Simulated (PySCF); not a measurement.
BClH₅NO₂, neutral, multiplicity 1.

```xyz
10

B     -0.1465    -0.4011     0.0477
Cl    -0.0487     1.5159     0.2237
O      0.1024    -1.0352     1.2812
H      0.3146    -0.3895     1.9634
O     -1.2210    -0.8823    -0.7175
H     -1.9896    -1.0241    -0.1537
N      1.1398    -0.6830    -0.9706
H      1.2892    -1.6925    -1.0526
H      1.9884    -0.2366    -0.6185
H      0.9274    -0.3012    -1.8952
```
Charge 0, spin multiplicity 1.

Geometry: B3LYP-D3(BJ)/def2-SVP. The structure was generated by enumeration; whether it is a known compound was not checked. The values are those of a single conformer.

All values below come from PBE0/pcSseg-1 (PySCF). Non-relativistic, no solvent.

Computed absolute GIAO shielding of each atom: isotropic value and principal components (ppm):
```
atom  σ(iso)    σ11    σ22     σ33   span
----  ------  -----  -----  ------  -----
B1      98.2   82.3   95.1   117.3   35.0
Cl2    885.6  763.0  820.5  1073.2  310.1
O3     248.9  201.0  251.3   294.4   93.4
H4      29.9   21.6   28.0    40.1   18.5
O5     252.9  241.1  248.3   269.3   28.3
H6      29.9   22.7   25.5    41.6   18.9
N7     194.4  176.6  189.1   217.5   40.9
H8      28.6   23.5   24.6    37.7   14.1
H9      28.8   23.5   26.9    36.0   12.5
H10     28.2   23.5   25.4    35.8   12.3
```
